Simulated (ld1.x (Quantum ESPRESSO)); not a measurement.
**Building the PAW potential for Lu (Z = 71) (LDA (PZ), fully relativistic).**

```json
{
 "Element": "lutetium",
 "Generator": "ld1.x (Quantum ESPRESSO) 7.5",
 "Type": "PAW",
 "Functional": "LDA (PZ)",
 "Relativity": "fully relativistic",
 "Frozen core": "[Kr] 4d10",
 "Valence charge": "25",
 "Reference configuration": "4f14 5s2 5p6 5d1 6s1.75 6p0.25",
 "Partial waves": "5s (bound): rcut 1.80, rcutus 2.00 bohr; 6s (bound): rcut 1.80, rcutus 2.00 bohr; 5p (bound): rcut 1.85, rcutus 2.15 bohr; 6p (bound): rcut 1.85, rcutus 2.15 bohr; 5d (bound): rcut 1.65, rcutus 2.00 bohr; 5d channel at 0.45 Ry: rcut 1.65, rcutus 2.00 bohr; 4f (bound): rcut 0.80, rcutus 1.15 bohr; 4f channel at 0.35 Ry: rcut 0.80, rcutus 1.15 bohr",
 "Local potential": "all-electron potential smoothed inside 1.30 bohr (lloc = -1)",
 "Core correction": "a·sin(br)/r model core inside 0.85 bohr",
 "Augmentation charge": "PSQ, inside the norm-conserving radii"
}
```

Open shells are filled in proportion to 2j + 1 (rel_dist='average').

All-electron outer shells of the reference configuration (LDA (PZ), scalar-relativistic, ld1.x):

| shell | level (eV) | outermost node (bohr) | outermost maximum (bohr) |
| --- | --- | --- | --- |
| 4p | -357.85 | 0.25 | 0.47 |
| 4d | -192.09 | 0.23 | 0.48 |
| 5s | -61.57 | 0.57 | 1.04 |
| 5p | -32.16 | 0.61 | 1.19 |
| 4f | -10.19 | – | 0.47 |
| 6s | -5.04 | 1.41 | 3.00 |
| 5d | -2.22 | 0.68 | 1.84 |
| 6p | -1.59 | 1.73 | 4.26 |

Problem. Tests: 4f14 5s2 5p6 5d1 6s2 6p0; 4f14 5s2 5p6 5d1 6s1 6p0; 4f14 5s2 5p6 5d1 6s0 6p0; 4f13 5s2 5p6 5d2 6s2 6p0; 4f14 5s1 5p6 5d1 6s2 6p0; 4f14 5s2 5p6 5d1.5 6s1.5 6p0; 4f14 5s2 5p6 5d0 6s2 6p1. Which has the largest error in its energy relative to the reference configuration, and how large is it?

Solution. 4f13 5s2 5p6 5d2 6s2 6p0, with +316 meV (all-electron minus pseudo) on +9.97 eV.

The ghost test of this file was not conclusive.

The run behind this took 4.3 s on one thread (processor not recorded).
